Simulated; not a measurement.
A geometry optimisation was started from the structure below. HfCl3 (intended: SMILES [Cl][Hf]([Cl])[Cl]), positions of Hf1 and Cl3 exchanged.

```xyz
4

Hf    -0.8678    -0.9250     1.8222
Cl     2.1006    -0.3841    -0.5728
Cl     0.0222     0.0460     0.0433
Cl    -1.2550     1.2631    -1.2927
```
Charge 0, spin multiplicity 2.

Level of theory: PBE0/def2-TZVP with def2 ECPs, unrestricted.

After 23 energy evaluations the energy has fallen by 1048.8 kJ/mol and the intended bonds are there. Against the start: No longer counted as bonds: Cl2–Cl3 (2.21 → 4.03 Å), Cl3–Cl4 (2.21 → 4.03 Å). Newly counted as bonds: Hf1–Cl2 (3.85 → 2.33 Å), Hf1–Cl4 (3.83 → 2.33 Å). The end point (D3h): minimum.

Final geometry:
```xyz
4

Hf     0.0002     0.0011     0.0023
Cl     1.2289    -1.7392     0.9341
Cl     1.0890     1.7234    -1.1175
Cl    -2.3181     0.0146     0.1811
```

At the end point <S²> = 0.75. Spin–orbit coupling is left out, which matters for heavy atoms. The multiplicity was held at 2; other spin states were not compared, and one may lie lower. Bonds are judged by distance (1.2 times the sum of covalent radii, 1.32 for bridging hydrogen, 1.5 where pieces are held stiffly; atoms across a flat four-ring of two O, N, S or halogen bridges, and doubly bridged s-block atoms, are not joined).
